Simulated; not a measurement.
Species: the berkelium ion Bk78+. Configuration: [Ar] 3d1.

All-electron calculation, scalar-relativistic Kohn-Sham, LDA (Slater exchange, VWN5 correlation), spin-polarised, spherical densities, finite nucleus; open shells are filled with parallel spins first (spin-orbit coupling, left out, can overturn this in heavy ions); Fermi nuclear charge, rms radius 5.82 fm (estimated from 0.836 A^(1/3) + 0.57 fm). Program: a radial shooting solver on a logarithmic mesh with Libxc functionals.

Energy parts (eV):
part                       energy
total                  -665958.83
kinetic                 836563.81
electron-nucleus      -1557059.40
Hartree                  61266.90
exchange-correlation     -6730.14

Orbitals (lengths in bohr, moments of r in powers of bohr; r(90%) holds 90 % of the orbital's charge):
orbital	occ.	eigenvalue (eV)	r(90%)
1s up	1	-138855.1	0.0235
1s down	1	-138854.8	0.0235
2s up	1	-31915.23	0.0822
2s down	1	-31907.61	0.0822
2p up	3	-27274.97	0.0810
2p down	3	-27268.19	0.0810
3s up	1	-12433.91	0.190
3s down	1	-12423.98	0.190
3p up	3	-11114.40	0.197
3p down	3	-11104.87	0.198
3d up	1	-10237.92	0.181
3d down	0	-10226.09	0.181

The highest occupied level is 3d up at -10237.9 eV. The electron density at the nucleus is 1.044e+07 e/bohr^3 (large components only). Spin moment in Bohr magnetons: 1. The density falls to 0.001 e/bohr^3 at r = 0.44 bohr. The spin density at the nucleus is -121.7 e/bohr^3 (1s -26.8, 2s -296.1, 3s 201.2).

Timing: the run behind this took 0.13 s of wall time on one thread (processor not recorded).
